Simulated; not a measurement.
PBE against B3LYP (VWN5) for [C2H7Si]+, multiplicity 1. Each level is taken at its own relaxed geometries (where no basis is named, def2-TZVP; correlated levels with the program's default frozen cores; DFT functionals carry a dispersion term only where D3 is named).

The structure compared is the lowest at B3LYP (VWN5) among those that both levels reach and that pass the checks made (modes over 15 cm⁻¹, clear bonding, no singlet with degenerate open orbitals and, where defined, T1 under 0.022 for singlets or 0.03 for open shells and <S²> within 0.1 of the pure value). Its geometry at PBE:

```xyz
10

C     -1.6121     0.2402     0.1914
Si    -0.0269    -0.5171    -0.2998
C      1.6319     0.1640     0.0353
H     -2.2335     0.3882    -0.7114
H     -2.1723    -0.4793     0.8175
H     -1.4975     1.1907     0.7269
H     -0.0927    -1.8065    -1.0377
H      2.1715     0.2818    -0.9228
H      2.2140    -0.5813     0.6092
H      1.6138     1.1189     0.5749
```
Charge +1, spin multiplicity 1.

| quantity | PBE | B3LYP (VWN5) | MP2 |
|---|---|---|---|
| Cs saddle (mode on H atoms) above the C2v minimum (kcal/mol) | 0.2 | ? | - |
| mean C–H bond (Å) | 1.103 | ? | 1.094 |
| mean C–Si bond (Å) | 1.824 | ? | 1.817 |
| mean Si–H bond (Å) | 1.487 | ? | 1.467 |
| highest mode (cm⁻¹) | 3086 | ? | 3191 |
| harmonic zero-point energy (kcal/mol) | 48.78 | ? | 50.81 |

Problem. Estimate the withheld B3LYP (VWN5) values from the levels shown.

Solution. 
- Cs saddle (mode on H atoms) above the C2v minimum (kcal/mol), B3LYP (VWN5): 0.2
- mean C–H bond (Å), B3LYP (VWN5): 1.095
- mean C–Si bond (Å), B3LYP (VWN5): 1.821
- mean Si–H bond (Å), B3LYP (VWN5): 1.472
- highest mode (cm⁻¹), B3LYP (VWN5): 3135
- harmonic zero-point energy (kcal/mol), B3LYP (VWN5): 50.10

PBE − B3LYP (VWN5): Cs saddle (mode on H atoms) above the C2v minimum (kcal/mol) 0.0; mean C–H bond (Å) +0.008; mean C–Si bond (Å) +0.003; mean Si–H bond (Å) +0.015; highest mode (cm⁻¹) -49; harmonic zero-point energy (kcal/mol) -1.32.

A dash: that level gave no like point that passes the checks.

From some starts the two end differently, for example:
- positions of C1 and Si2 exchanged: PBE gives lost C–H, C–H, Si–C, Si–H; formed C–C, C–H, Si–H, Si–H (bonds: 1 C–C, 5 C–H, 1 C–Si, 2 H–Si) (Cs minimum); B3LYP (VWN5) gives C[CH+][SiH3] (C1 minimum, +45.5 kcal/mol above the structure compared).

Energy differences are electronic, without zero-point terms. The ab initio and DFT runs are restricted. MP2 started from a stationary point reached with B3LYP (VWN5)/def2-TZVP. Only some starts were tried; other isomers or loose complexes may lie lower. Modes are matched by rank, not by symmetry. 

B3LYP (VWN5) is itself an approximate functional, so these are differences between two approximations. Differences are taken before rounding.
Bonds are judged by distance (1.2 times the sum of covalent radii, 1.32 for bridging hydrogen, 1.5 where pieces are held stiffly; atoms across a flat four-ring of two O, N, S or halogen bridges, and doubly bridged s-block atoms, are not joined).
